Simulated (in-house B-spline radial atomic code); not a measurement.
Orbital energies and mean radii along the 44-electron series, configuration 1s2 2s2 2p6 3s2 3p6 3d10 4s2 4p6 4d3/2(4) 4d5/2(4). The effective charge is n√(-2ε), a non-relativistic measure. Computed with a B-spline radial code for spherical atoms: Dirac-Hartree-Fock, jj configuration that fills j = l - 1/2 first, finite nuclei.

For ions that NIST doesn't list, the configuration is carried over from the isoelectronic series.

```
  ion    Z  energy of 3d3/2 (Eh)  mean radius of 3d3/2 (bohr)  energy of 3p3/2 (Eh)  mean radius of 3p3/2 (bohr)  energy of 4d3/2 (Eh)  mean radius of 4d3/2 (bohr)  energy of 3d5/2 (Eh)  mean radius of 3d5/2 (bohr)  effective charge of 3d3/2
Cf54+   98               -268.12                      0.12257               -290.76                      0.14268               -125.92                      0.28294                -258.9                      0.12818                     69.471
Es55+   99               -276.21                      0.12094               -299.19                      0.14087               -130.11                      0.27874               -266.55                       0.1266                     70.511
Fm56+  100               -284.43                      0.11934               -307.75                       0.1391               -134.38                      0.27465               -274.31                      0.12505                     71.553
Md57+  101               -292.78                      0.11778               -316.44                      0.13736               -138.72                      0.27068               -282.17                      0.12353                     72.595
No58+  102               -301.25                      0.11626               -325.26                      0.13566               -143.12                      0.26681               -290.15                      0.12206                     73.638
Lr59+  103               -309.85                      0.11477               -334.21                        0.134                -147.6                      0.26303               -298.23                      0.12061                     74.682
Rf60+  104               -318.58                      0.11331               -343.29                      0.13238               -152.15                      0.25936               -306.43                       0.1192                     75.727
Db61+  105               -327.44                      0.11189               -352.49                      0.13078               -156.77                      0.25578               -314.73                      0.11782                     76.772
Sg62+  106                     ?                            ?                     ?                            ?                     ?                            ?                     ?                            ?                          ?
Bh63+  107                     ?                            ?                     ?                            ?                     ?                            ?                     ?                            ?                          ?
Hs64+  108               -354.78                      0.10779                -380.9                       0.1262               -171.07                      0.24556                -340.3                      0.11387                     79.913
Mt65+  109                     ?                            ?                     ?                            ?                     ?                            ?                     ?                            ?                          ?
Ds66+  110               -373.66                       0.1052                -400.5                       0.1233               -180.96                      0.23915                -357.9                      0.11137                     82.012
Rg67+  111                -383.3                      0.10394                -410.5                      0.12189               -186.01                      0.23605               -366.85                      0.11016                     83.062
Cn68+  112               -393.06                      0.10271               -420.63                      0.12051               -191.14                      0.23303               -375.92                      0.10898                     84.114
Fl70+  114               -412.99                      0.10031               -441.29                      0.11783               -201.62                      0.22719               -394.39                      0.10668                      86.22
Mc71+  115               -423.15                     0.099153               -451.83                      0.11652               -206.97                      0.22437               -403.78                      0.10557                     87.274
Lv72+  116               -433.44                     0.098013                -462.5                      0.11524               -212.39                       0.2216               -413.28                      0.10448                     88.329
Ts73+  117               -443.87                     0.096895                -473.3                      0.11399               -217.89                       0.2189               -422.89                      0.10341                     89.385
Og74+  118               -454.43                     0.095798               -484.24                      0.11275               -223.46                      0.21626               -432.61                      0.10236                     90.442
```

Fill in the row of Sg62+.

energy of 3d3/2 (Eh): -336.43; mean radius of 3d3/2 (bohr): 0.11049; energy of 3p3/2 (Eh): -361.83; mean radius of 3p3/2 (bohr): 0.12922; energy of 4d3/2 (Eh): -161.47; mean radius of 4d3/2 (bohr): 0.25229; energy of 3d5/2 (Eh): -323.15; mean radius of 3d5/2 (bohr): 0.11648; effective charge of 3d3/2: 77.818.

Fill in the row of Bh63+.

energy of 3d3/2 (Eh): -345.54; mean radius of 3d3/2 (bohr): 0.10913; energy of 3p3/2 (Eh): -371.3; mean radius of 3p3/2 (bohr): 0.1277; energy of 4d3/2 (Eh): -166.23; mean radius of 4d3/2 (bohr): 0.24888; energy of 3d5/2 (Eh): -331.67; mean radius of 3d5/2 (bohr): 0.11516; effective charge of 3d3/2: 78.865.

Fill in the row of Mt65+.

energy of 3d3/2 (Eh): -364.16; mean radius of 3d3/2 (bohr): 0.10648; energy of 3p3/2 (Eh): -390.64; mean radius of 3p3/2 (bohr): 0.12474; energy of 4d3/2 (Eh): -175.98; mean radius of 4d3/2 (bohr): 0.24231; energy of 3d5/2 (Eh): -349.04; mean radius of 3d5/2 (bohr): 0.1126; effective charge of 3d3/2: 80.962.

How does the screening of 3d3/2 change?

Z less the effective charge goes from 28.53 at Z = 98 to 27.56 at Z = 118.

Time and hardware: 20 timed runs behind this took 0.35 to 1.5 s of wall time each (median 0.51 s), on one thread (processor not recorded).
